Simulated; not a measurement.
Compare A (`OC(F)B([SiH3])Cl`) with its isomer B (`OB([SiH3])C(F)Cl`).

Gas-phase electronic energies from the program, PBE0-D4/def2-TZVP geometries. CCSD(T)/CBS is the MP2 limit (def2-TZVPP, def2-QZVPP) plus CCSD(T) − MP2 in def2-TZVPP, frozen cores. Functionals use def2-TZVPP. Each species was taken in one conformer, which may not be the lowest.

Task: Which is lower in electronic energy at CCSD(T)/CBS, and by how much? (Best estimate.)

Result: Computed: B, by 43.3 kJ/mol.

Task: Give E(B) − E(A) in kJ/mol with r2SCAN-D4, B2PLYP, CCSD(T)/def2-TZVPP, ωB97M-V, MP2/def2-TZVPP, PBE0-D4, PBE-D4. (Best estimate.)

Result: the program gave: r2SCAN-D4 -43.7, B2PLYP -44.2, CCSD(T)/def2-TZVPP -42.3, ωB97M-V -44.0, MP2/def2-TZVPP -43.6, PBE0-D4 -42.2, PBE-D4 -43.7. None reverses the order clearly.

Largest T1 diagnostic: 0.014.

In def2-TZVPP, CCSD(T) changes the Hartree–Fock value by −5.8 kJ/mol (the triples alone add −1.1 kJ/mol) and MP2 changes it by −7.0 kJ/mol.

Wall times of runs on species here (11 atoms): PBE-D4/def2-TZVPP single point (2 runs), 2.9 to 3.8 s each; CCSD(T)/def2-TZVPP single point (2 runs), 4.5 to 6.3 min each. They ran on 4 threads of Arm Neoverse V1 or Arm Neoverse V2. The hosts were shared with other jobs. The program was a development build.
